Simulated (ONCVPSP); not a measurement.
**Scattering properties, ONCV potential for strontium**

| Quantity | Value |
| --- | --- |
| Element | strontium |
| Generator | ONCVPSP 4.0.1 |
| Type | optimised norm-conserving Vanderbilt (ONCV) |
| Functional | PBE |
| Relativity | fully relativistic |
| Frozen core | [Ar] 3d10 |
| Valence charge | 10 |
| Reference configuration | 4s2 4p6 5s2 |
| Partial waves | 4s+5s: rc 1.80 bohr, ncon 4, nbas 9, qcut 7.8 1/bohr, 3 projectors, debl 1.8 Ha; 4p: rc 1.85 bohr, ncon 4, nbas 9, qcut 7.2 1/bohr, 2 projectors, debl 0.6 Ha; d scattering state at 0.23 Ha: rc 1.55 bohr, ncon 4, nbas 7, qcut 6.4 1/bohr, 2 projectors, debl 1.6 Ha |
| Local potential | polynomial inside 1.25 bohr (lpopt 5, dvloc0 6 Ha) |
| Core correction | none |

Open shells are filled in proportion to 2j + 1.

In the p channel the program set the typed energies aside and used -0.825, 0.250 Ha (j = l + 1/2; the other j can differ). In the d channel the program set the typed energies aside and used 0.050, 1.650 Ha (j = l + 1/2; the other j can differ).

The phase is arctan(r·R′/R) of the radial function R(r), unwrapped; energies in Ha, scanned from -3 to 5 Ha. A pole is an energy at which the radial function vanishes at the test radius. The pseudo phase is shifted by a multiple of π to meet the all-electron one at the reference energy, and phase errors are pseudo minus all-electron; the curves can meet again beyond the range given. Levels narrower than the energy grid can be missing from the lists of poles.

```json
{"channel": "s", "radius (bohr)": "1.82", "reference energy (Ha)": "-0.13", "poles, all-electron": "-0.69", "poles, pseudo": "-0.69", "unbroken range about the reference energy with phases within 0.05 rad": "the whole range", "phase error 1 Ha above the reference energy (rad)": "+0.000"}
{"channel": "p3/2", "radius (bohr)": "1.88", "reference energy (Ha)": "-0.82", "poles, all-electron": "0.18", "poles, pseudo": "0.18", "unbroken range about the reference energy with phases within 0.05 rad": "the whole range", "phase error 1 Ha above the reference energy (rad)": "+0.000"}
{"channel": "p1/2", "radius (bohr)": "1.88", "reference energy (Ha)": "-0.87", "poles, all-electron": "0.08", "poles, pseudo": "0.08", "unbroken range about the reference energy with phases within 0.05 rad": "the whole range", "phase error 1 Ha above the reference energy (rad)": "+0.000"}
{"channel": "d5/2", "radius (bohr)": "1.57", "reference energy (Ha)": "0.05", "poles, all-electron": "3.25", "poles, pseudo": "3.26", "unbroken range about the reference energy with phases within 0.05 rad": "the whole range", "phase error 1 Ha above the reference energy (rad)": "-0.000"}
{"channel": "d3/2", "radius (bohr)": "1.57", "reference energy (Ha)": "0.05", "poles, all-electron": "3.22", "poles, pseudo": "3.23", "unbroken range about the reference energy with phases within 0.05 rad": "the whole range", "phase error 1 Ha above the reference energy (rad)": "+0.000"}
```

Note: ghosts flagged at negative energy: d5/2 at -965.3 eV, d3/2 at -457.7 eV; GHOST(+) flagged for s at 455.7 eV. A true bound ghost makes a file unfit for plane-wave use.

Phases in the p3/2 channel:

```tsv
E (Ha)	all-electron	pseudo
-2.98	1.178	1.178
-2.54	1.083	1.083
-2.10	0.896	0.896
-1.66	0.411	0.411
-1.22	-0.620	-0.620
-0.78	-1.209	-1.209
-0.34	-1.434	-1.434
0.10	-1.554	-1.554
0.54	-1.638	-1.638
0.98	-1.714	-1.714
1.42	-1.800	-1.800
1.86	-1.921	-1.922
2.30	-2.141	-2.145
2.74	-2.665	-2.682
3.18	-3.606	-3.634
3.62	-4.144	-4.162
4.06	-4.364	-4.376
4.50	-4.475	-4.486
4.94	-4.543	-4.553
```

The ONCVPSP run behind this took 6 s of wall time on one thread (processor not recorded).
